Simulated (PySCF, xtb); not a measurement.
C4H6F2, SMILES F[C@H]1CC[C@@H]1F.

xtb with GFN2-xTB at its own geometry gives an orbital gap of 11.58 eV and a dipole moment of 2.69 D.

Geometry: PBE0-D3(BJ)/def2-SVP. The structure was generated by enumeration; whether it is a known compound was not checked.

Question: What does PBE/def2-TZVP (PySCF) give? (An estimate is asked for; the answer gives what the named calculation found.)

Answer: gap 7.41 eV (levels -7.19 and 0.22 eV), dipole 2.10 D.
